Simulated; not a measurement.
Isolated molecules relaxed with PBE0-D4/def2-TZVP; ΔE leaves out vibrations. CBS: MP2 limit from def2 TZ/QZ plus the TZ coupled-cluster correction, frozen cores. DFT in def2-TZVPP. For Br outer-core shells are correlated without core-valence functions, which leaves a few kJ/mol of doubt a bond. Scalar relativity is left out up to krypton. One conformer a species, not always the lowest.

Consider the ligand exchange at a B–C bond: `C=CCB(F)F` + HBr → `FB(F)Br` + `C=CC`.

Problem. Is it downhill or uphill in electronic energy at CCSD(T)/CBS, and by how much? (Estimate.)

Solution. Computed: Downhill: ΔE = -55.9 kJ/mol.

Problem. What do these levels give: PBE0-D4, PBE-QIDH, r2SCAN0, HF/def2-SVP, CCSD(T)/def2-TZVPP, HF/def2-QZVPP? (Best estimate.)

Solution. The calculation gave: PBE0-D4 -56.4, PBE-QIDH -58.1, r2SCAN0 -58.6, HF/def2-SVP -53.9, CCSD(T)/def2-TZVPP -55.4, HF/def2-QZVPP -57.4 kJ/mol.

Largest T1 diagnostic among the species: 0.012.

From BLYP to BHLYP (50 % exact exchange), in def2-TZVPP and without D4, ΔE moves by +3.3 kJ/mol. Leaving LDA and LC-ωPBE aside and taking each functional with its dispersion term where it has one, the values, not all of them listed here, spread over 6.5 kJ/mol, from r2SCAN-D4 to CAM-B3LYP-D4. LDA lies +6.8 kJ/mol from PBE without D4.

Wall-clock times of runs on species here (2 to 11 atoms): CCSD(T)/def2-SVP single point (4 runs), 0.45 to 3.1 s each; PBE0-D4/def2-TZVP vibrational analysis (4 runs), 3.5 to 80 s each. They ran on 2 to 4 threads of various AMD EPYC and Arm Neoverse processors (where recorded). Some hosts were shared, and the program was a development build.
